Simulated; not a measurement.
A nudged elastic band was laid between two geometries of CH8O2Si2 (13 atoms, charge 0, multiplicity 1).

The calculation used RKS PBE-D4/def2-SVP.

```yaml
movable_images: 5
climbing_image: yes
spring: 5.0 eV/Å²
optimiser: quadratic models (default)
start_path: through a guess of the saddle point
force_threshold: 0.05 eV/Å
iteration_limit: 60
end_points: relaxed
```

First end point:

```xyz
13
Properties=species:S:1:pos:R:3
O -2.059 1.580 0.546
C -1.594 0.248 0.355
Si 0.309 0.297 0.505
O 0.729 1.720 -0.343
Si 1.418 -1.581 -0.398
H -1.436 2.153 0.052
H -1.909 -0.185 -0.631
H -2.048 -0.399 1.136
H 0.712 0.555 1.928
H 0.923 1.589 -1.287
H 1.107 -1.688 -1.870
H 0.955 -2.849 0.271
H 2.913 -1.475 -0.247
```

Last end point:

```xyz
13
Properties=species:S:1:pos:R:3
O -2.377 0.999 0.557
C -1.291 -0.048 -0.092
Si 0.422 0.362 0.326
O 1.229 1.807 -0.133
Si 1.406 -1.637 -0.442
H -2.016 1.912 0.591
H -1.703 -0.183 -1.107
H -2.440 0.691 1.484
H 0.506 0.518 1.828
H 1.396 1.851 -1.093
H 0.688 -2.116 -1.680
H 1.341 -2.730 0.593
H 2.859 -1.460 -0.817
```

Question: What changes between the two ends?

Answer: Bonds broken: C2–H8. Bonds formed: O1–H8.

Question: Give the energies along the band, and the barrier.

Answer: The run converged. The highest image is number 4 of 0 to 6, 310.9 kJ/mol above the first end and 3.2 kJ/mol above the last; the last end lies 307.8 kJ/mol above the first. Neighbouring images differ by up to 2.1 eV, so the band resolves the path poorly. A vibrational analysis at the climbing image gives one clearly imaginary mode, 157i cm⁻¹: a first-order saddle point. The orbitals stay closed-shell, which can raise the energy where a bond breaks towards radicals; this wasn't checked here.

```
image  path coordinate (Å)  energy (kJ/mol)  C2–H8 (Å)  O1–H8 (Å)
    0                 0.00              0.0       1.11       2.06
    1                 1.16              4.8       1.11       2.05
    2                 2.32              6.6       1.12       2.13
    3                 3.48            108.4       1.15       1.78
    4                 4.65            310.9       2.11       0.98
    5                 6.40            308.4       2.07       0.98
    6                 8.15            307.8       2.09       0.98
```

Question: What is the geometry of the highest image?

Answer: 
```xyz
13
Properties=species:S:1:pos:R:3:forces:R:3
O -2.493 0.959 0.510 0.01 0.02 0.00
C -1.022 -0.085 -0.072 0.00 0.00 0.01
Si 0.603 0.629 0.259 0.00 0.01 -0.02
O 1.409 1.978 -0.389 0.00 0.00 0.00
Si 1.267 -1.579 -0.330 0.00 0.00 0.01
H -2.073 1.478 1.229 0.00 0.00 -0.01
H -1.387 -0.193 -1.115 0.00 0.00 0.00
H -2.833 0.169 0.979 -0.01 -0.03 0.00
H 0.797 0.851 1.733 0.00 0.00 0.00
H 1.414 1.994 -1.364 0.00 0.00 0.00
H 0.403 -2.166 -1.415 0.00 0.00 0.00
H 1.256 -2.494 0.866 0.00 0.00 0.00
H 2.681 -1.576 -0.876 0.00 0.00 0.00
```

Run time: 8.4 min on 2 threads of AMD EPYC 7R43 64-Core Processor (Zen 3) (shared host), peak memory 0.17 GiB.
